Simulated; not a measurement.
Values are calculated unless marked as measured or tabulated.
Species: a nucleus of charge 97.4 with 97 electrons. Configuration: [Rn] 5f9 7s2. Level of theory: scalar-relativistic Kohn-Sham, BLYP, spin-unpolarised, spherical densities, finite nucleus; Fermi nuclear charge, rms radius 5.82 fm (estimated from 0.836 A^(1/3) + 0.57 fm) (a radial shooting solver on a logarithmic mesh with Libxc functionals).

Normalised radial functions P(r) = r R(r), r in bohr:

r,7s
0.0005166,0.0169
0.0007114,0.0207
0.0009797,0.0251
0.001349,0.0300
0.001843,0.0350
0.002538,0.0399
0.003496,0.0436
0.004814,0.0444
0.00663,0.0403
0.00913,0.0288
0.01257,0.0080
0.01731,-0.0212
0.02365,-0.0505
0.03257,-0.0658
0.04486,-0.0457
0.06178,0.0158
0.08508,0.0818
0.1172,0.0749
0.1613,-0.0351
0.2222,-0.1265
0.3035,-0.0378
0.418,0.1503
0.5757,0.1268
0.7928,-0.1427
1.092,-0.2798
1.503,-0.0517
2.07,0.3436
2.851,0.5828
3.895,0.5423
5.364,0.3229
7.387,0.1177
10.17,0.0235

7s: eigenvalue -6.392 eV, 6 radial nodes at r = 0.0138, 0.0576, 0.148, 0.323, 0.678, 1.57 bohr, <r> = 3.70 bohr, 90 % of the charge inside 5.42 bohr.

The run behind this needed 0.18 s (wall time) on one thread (processor not recorded).
